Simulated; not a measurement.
Reactions of CH$_{6}$N$_{2}$Si (`N[SiH]1CN1`).

Isolated molecules relaxed with PBE0-D4/def2-TZVP; ΔE leaves out vibrations. CCSD(T)/CBS is the MP2 limit (def2-TZVPP, def2-QZVPP) plus CCSD(T) − MP2 in def2-TZVPP, frozen cores. This one scheme is used for every species, atoms too. Open shells (•) are unrestricted, without spin–orbit coupling. Spin–orbit coupling would lower the free atoms: a little for C, Si. Each species was taken in one conformer, which may not be the lowest.

```json
{"reaction": "`N[SiH]1CN1` + `PB1C[SiH2]1` → `P[SiH]1CN1` + `NB1C[SiH2]1`", "CCSD(T)/CBS(def2) (kcal/mol)": "-12.8"}
{"reaction": "`N[SiH]1CN1` + H₂O → `O[SiH]1CN1` + NH₃", "CCSD(T)/CBS(def2) (kcal/mol)": "-9.9"}
{"reaction": "`N[SiH]1CN1` + PH₃ → `P[SiH]1CN1` + NH₃", "CCSD(T)/CBS(def2) (kcal/mol)": "?"}
{"reaction": "`N[SiH]1CN1` + H–F → `F[SiH]1CN1` + NH₃", "CCSD(T)/CBS(def2) (kcal/mol)": "-17.2"}
{"reaction": "`N[SiH]1CN1` + HCl → `Cl[SiH]1CN1` + NH₃", "CCSD(T)/CBS(def2) (kcal/mol)": "-9.0"}
{"reaction": "`N[SiH]1CN1` → `N=C[SiH2]N`", "CCSD(T)/CBS(def2) (kcal/mol)": "?"}
{"reaction": "`N[SiH]1CN1` + `BN` → `BN[SiH]1CN1` + NH₃", "CCSD(T)/CBS(def2) (kcal/mol)": "1.4"}
{"reaction": "`N[SiH]1CN1` → C• + 6 H• + 2 N• + Si•", "CCSD(T)/CBS(def2) (kcal/mol)": "?"}
{"reaction": "`N[SiH]1CN1` + H₂S → `S[SiH]1CN1` + NH₃", "CCSD(T)/CBS(def2) (kcal/mol)": "-0.8"}
```

(1) Fill in the missing values. (Best estimate.)

Largest T1 diagnostic: 0.017, for `PB1C[SiH2]1`.

Results:

(1) The program gave: `N[SiH]1CN1` + PH₃ → `P[SiH]1CN1` + NH₃: +9.2 kcal/mol; `N[SiH]1CN1` → `N=C[SiH2]N`: +2.0 kcal/mol; `N[SiH]1CN1` → C• + 6 H• + 2 N• + Si•: +844.1 kcal/mol.

Wall times of runs on species here (2 to 12 atoms): PBE0-D4/def2-TZVPP single point (17 runs), 0.15 to 7.5 s each on 2 to 4 threads; PBE0-D4/def2-TZVP relaxation (17 runs), 0.6 to 79 s each on 2 to 4 threads; MP2/def2-QZVPP single point (10 runs), 13 to 47 s each on 2 to 4 threads; PBE0-D4/def2-TZVP vibrational analysis (16 runs), 0.8 s to 4.9 min each on 2 threads. They ran on various AMD EPYC, Arm Neoverse and Intel Xeon processors (where recorded). Some hosts were shared, so the times are rough. The program was a development build.
